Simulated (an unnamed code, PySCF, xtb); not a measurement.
Reaction 3 R1 + R2 → P1 + P2 + 2 P3, each structure at its B3LYP-D3(BJ)/def2-TZVP stationary point, reached from a drawn start (curvature not checked).
R1: H2 (SMILES [H][H]), charge 0, multiplicity 1.
P1: HCl (SMILES Cl), charge 0, multiplicity 1.
P2, NH3 (SMILES N) (charge 0, multiplicity 1):
```json
[
 {"atom": "N", "x (Å)": "0.0000", "y (Å)": "0.0000", "z (Å)": "0.2791"},
 {"atom": "H", "x (Å)": "0.0000", "y (Å)": "0.9428", "z (Å)": "-0.0931"},
 {"atom": "H", "x (Å)": "0.8165", "y (Å)": "-0.4714", "z (Å)": "-0.0931"},
 {"atom": "H", "x (Å)": "-0.8165", "y (Å)": "-0.4714", "z (Å)": "-0.0931"}
]
```
P3, SiH4 (SMILES [SiH4]) (charge 0, multiplicity 1):
```
atom    x (Å)    y (Å)    z (Å)
----  -------  -------  -------
Si     0.0000   0.0000   0.0000
H      0.8547   0.8547   0.8547
H     -0.8547  -0.8547   0.8547
H     -0.8547   0.8547  -0.8547
H      0.8547  -0.8547  -0.8547
```
R2: ClH6NSi2 (SMILES [SiH3]N[SiH2]Cl), charge 0, multiplicity 1.

P less R. No zero-point or thermal terms. One arrangement of each flexible species, with no search for the lowest.

Run with the unnamed code; PySCF for the D3/D4 terms; xtb for the GFN methods. No computed number here is a measurement.

Problem. One of these levels gives 29.67 kcal/mol for the reaction energy. Which one is it?
A. HF/cc-pV(T+d)Z
B. GFN2-xTB
C. BLYP-D4/def2-TZVPP
D. PBE0/def2-TZVPP

Solution. D, PBE0/def2-TZVPP. The others give 15.89 (GFN2-xTB), 26.73 (HF/cc-pV(T+d)Z), 35.37 (BLYP-D4/def2-TZVPP)
